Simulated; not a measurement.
Reactions of CHClFGeN, SMILES `N#[C][GeH]([F])[Cl]`.

Gas-phase electronic energies from the program, PBE0-D4/def2-TZVP geometries. CCSD(T)/CBS is the MP2 limit (def2-TZVPP, def2-QZVPP) plus CCSD(T) − MP2 in def2-TZVPP, frozen cores. This one scheme is used for every species, atoms too. DFT in def2-TZVPP. Open shells (•) are unrestricted, without spin–orbit coupling. Spin–orbit coupling would lower the free atoms: a little for Cl, F. Elements past krypton have def2 core potentials. For Ge, In outer-core shells are correlated without core-valence functions, so the limit isn't a true one: a few kJ/mol of doubt a bond, and 10 to 20 or more in all where bonds break to atoms. Scalar relativity is left out up to krypton. Each species was taken in one conformer, which may not be the lowest.

```csv
reaction,CCSD(T)/CBS(def2) (kJ/mol)
`N#[C][GeH]([F])[Cl]` → Cl• + `N#[C][GeH][F]`•,?
`N#[C][GeH]([F])[Cl]` + F• → `N#[C][Ge]([F])[Cl]`• + H–F,-211
`N#[C][GeH]([F])[Cl]` + GeH₄ → `[F][GeH]([Cl])[GeH3]` + `C#N`,?
`N#[C][GeH]([F])[Cl]` → `N#[C][Ge]([F])[Cl]`• + H•,385
`N#[C][GeH]([F])[Cl]` → `[F][Ge][Cl]` + `C#N`,43
`N#[C][GeH]([F])[Cl]` + `C[NH][InH][CH3]` → `C[NH][GeH]([F])[Cl]` + `[CH3][InH][C]#N`,?
`N#[C][GeH]([F])[Cl]` → F• + `N#[C][GeH][Cl]`•,543
`N#[C][GeH]([F])[Cl]` + H₂ → `[F][GeH2][Cl]` + `C#N`,-13
`N#[C][GeH]([F])[Cl]` + CH₃OH → `C[O][GeH]([F])[C]#N` + HCl,26
`N#[C][GeH]([F])[Cl]` + `CCO` → `CCOC#N` + `[F][GeH2][Cl]`,76
```

(1) Fill in the missing values. (An estimate is asked.)

Largest T1 diagnostic: 0.018, for `N#[C][GeH][F]`•.

Results:

(1) Computed: `N#[C][GeH]([F])[Cl]` → Cl• + `N#[C][GeH][F]`•: +425.5 kJ/mol; `N#[C][GeH]([F])[Cl]` + GeH₄ → `[F][GeH]([Cl])[GeH3]` + `C#N`: -26.6 kJ/mol; `N#[C][GeH]([F])[Cl]` + `C[NH][InH][CH3]` → `C[NH][GeH]([F])[Cl]` + `[CH3][InH][C]#N`: -54.3 kJ/mol.

Wall times of runs on species here (2 to 12 atoms): PBE0-D4/def2-TZVPP single point (19 runs), 0.05 to 6 s each on 2 to 4 threads; PBE0-D4/def2-TZVP vibrational analysis (19 runs), 0.15 s to 3.2 min each on 2 to 4 threads, plus one NVIDIA H100 GPU for one of the runs. They ran on various AMD EPYC, Arm Neoverse and Intel Xeon processors (where recorded). Some hosts and some GPUs were shared, so the times are rough. The program was a development build.
